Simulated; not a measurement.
Reactions of CH₈GeOSi (`C[SiH2][O][GeH3]`).

Program: an electronic-structure code. Geometries: PBE0-D4/def2-TZVP. ΔE: electronic, gas phase. CCSD(T)/CBS adds triple-zeta CCSD(T) − MP2 to the extrapolated MP2 energy (def2 sets, frozen cores). This one scheme is used for every species. DFT in def2-TZVPP. For Br, Ge outer-core shells are correlated without core-valence functions, which leaves a few kJ/mol of doubt a bond. Scalar relativity is left out up to krypton. One conformer a species, not always the lowest.

```csv
reaction,r2SCAN-D4 (kcal/mol),B2PLYP (kcal/mol),CCSD(T)/CBS(def2) (kcal/mol)
`C[SiH2][O][GeH3]` + CH₃OH → `CO[SiH2]C` + `[OH][GeH3]`,3.5,3.7,4.2
`C[SiH2][O][GeH3]` + `CBN` → `CBN[SiH2]C` + `[OH][GeH3]`,16.0,16.9,15.7
`C[SiH2][O][GeH3]` + `[AlH2][B]([SiH3])[SiH3]` → `C[SiH2][B]([AlH2])[SiH3]` + `[SiH3][O][GeH3]`,3.1,2.8,2.6
`C[SiH2][O][GeH3]` + `C=CCC` → `C=[CH][GeH3]` + `CCO[SiH2]C`,24.1,24.9,24.3
`C[SiH2][O][GeH3]` + `O[SiH2]F` → `CO[SiH2]F` + `[SiH3][O][GeH3]`,25.4,24.0,25.3
`C[SiH2][O][GeH3]` + `C[NH][AlH2]` → `C[SiH2][N](C)[AlH2]` + `[OH][GeH3]`,13.6,14.8,13.3
`C[SiH2][O][GeH3]` + `FCBr` → `C[SiH2]C(F)Br` + `[OH][GeH3]`,28.1,29.9,28.5
`C[SiH2][O][GeH3]` + `N=C1O[SiH2]1` → `[GeH3]/[N]=C1\O[SiH2]1` + `C[SiH2]O`,6.3,6.1,5.8
```

Largest T1 diagnostic: 0.017, for `N=C1O[SiH2]1`.

Wall times of runs on species here (5 to 15 atoms): PBE0-D4/def2-TZVPP single point (21 runs), 0.4 to 6.5 s each on 2 to 4 threads, plus one NVIDIA H100 GPU for one of the runs; PBE0-D4/def2-TZVP vibrational analysis (16 runs), 11 s to 3.6 min each on 2 to 4 threads. They ran on various AMD EPYC, Arm Neoverse and Intel Xeon processors (where recorded). Some hosts and some GPUs were shared, and the program was a development build.
